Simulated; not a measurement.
Bonds to the group Y in drum (HSn)5(YSn)O6(HCO2)6. All species are isolated molecules in the gas phase. Each species was relaxed from one start; no search for lower structures was made at this level. In the def2 sets, heavy atoms carry core potentials. Strings in code marks are SMILES.

The HOMO from two functionals at the same geometries (PBE-D3(BJ)/def2-SVP), both: PBE-D3(BJ)/def2-SVP and PBE0-D3(BJ)/def2-SVP.

```json
[
 {"species": "Y = ethyl (drum (HSn)5(ethylSn)O6(HCO2)6)", "PBE-D3(BJ)/def2-SVP (eV)": "-6.50", "PBE0-D3(BJ)/def2-SVP (eV)": "-7.81"},
 {"species": "Y = phenyl (drum (HSn)5(phenylSn)O6(HCO2)6)", "PBE-D3(BJ)/def2-SVP (eV)": "-6.47", "PBE0-D3(BJ)/def2-SVP (eV)": "-7.47"},
 {"species": "Y = 2,2,2-trifluoroethyl (drum (HSn)5(2,2,2-trifluoroethylSn)O6(HCO2)6)", "PBE-D3(BJ)/def2-SVP (eV)": "-6.73", "PBE0-D3(BJ)/def2-SVP (eV)": "-8.28"},
 {"species": "Y = cyclopentyl (drum (HSn)5(cyclopentylSn)O6(HCO2)6)", "PBE-D3(BJ)/def2-SVP (eV)": "-6.40", "PBE0-D3(BJ)/def2-SVP (eV)": "-7.67"},
 {"species": "Y = but-3-enyl", "PBE-D3(BJ)/def2-SVP (eV)": "-6.29", "PBE0-D3(BJ)/def2-SVP (eV)": "-7.44"},
 {"species": "Y = methyl (drum (HSn)5(methylSn)O6(HCO2)6)", "PBE-D3(BJ)/def2-SVP (eV)": "-6.65", "PBE0-D3(BJ)/def2-SVP (eV)": "-8.08"}
]
```

Over these rows, drawn at random from the members with no instability flagged (it was tested for open shells, ions and some series alone), PBE minus PBE0-D3(BJ): mean +1.29 eV, from +1.00 eV to +1.55 eV.
